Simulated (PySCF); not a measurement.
## ³¹P chemical shifts

PySCF 2.14 calculation with shielding tensors at PBE0/pcSseg-1 (GIAO) and coordinates at the GFN2-xTB level; no relativistic terms, rapidly exchanging positions averaged, one computed conformer, in vacuum.

Shieldings were converted by a linear fit to measured shifts: ³¹P: δ = 270.09 − 0.828σ (rms 18.1 ppm, 64 shifts vs H3PO4, solution or neat liquid). A few per cent of atoms miss by over 2 rms, more outside the fitted compound classes.

Match the shifts 189.0, 32.6, 16.7, -12.4, -36.2 ppm to `CSc1ccpc(C#N)n1`, `O=[P@@H](CCCO)c1ccco1`, `COC(=O)P1CCC(=O)CC1`, `CN(C)P1CCOCC1`, `CC(=O)P(=O)(C(C)=O)C1CC1`.

Results:

189.0: CSc1ccpc(C#N)n1 (phosphorus bonded to 2 C, in a 6-membered ring); 32.6: CN(C)P1CCOCC1 (phosphorus bonded to 2 C, N, in a 6-membered ring); 16.7: CC(=O)P(=O)(C(C)=O)C1CC1 (phosphorus bonded to 3 C, O); -12.4: O=[P@@H](CCCO)c1ccco1 (phosphorus bonded to 2 C, O, H); -36.2: COC(=O)P1CCC(=O)CC1 (phosphorus bonded to 3 C, in a 6-membered ring).

Time and hardware: 5 timed runs behind this (PBE0/pcSseg-1 NMR shielding; inputs of 15 to 23 atoms) took 44 s to 3.3 min of wall time each (median 66 s), on one thread of Arm Neoverse V1 or Arm Neoverse V2 (where recorded). Some hosts were shared, so the times are rough.
